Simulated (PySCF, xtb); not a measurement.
Si(I)2(Me)(OH) (CH₄I₂OSi), SMILES C[Si](O)(I)I.

xtb 6.7.1 with GFN2-xTB at its own geometry gives an orbital gap of 5.51 eV and a dipole moment of 6.21 D.

The structure is a stationary point at B3LYP-D3(BJ)/def2-SVP. The structure was generated by enumeration, and PubChem lists no compound with its InChIKey, so it may never have been made. The def2 effective core potentials stand for the cores of I; spin–orbit coupling is left out. Other conformers were not sampled.

### Question
What does PBE/def2-TZVP (PySCF) give? (The exact figures need the calculation; the answer reports its results.)

### Answer
gap 4.35 eV (levels -6.33 and -1.98 eV), dipole 0.99 D.
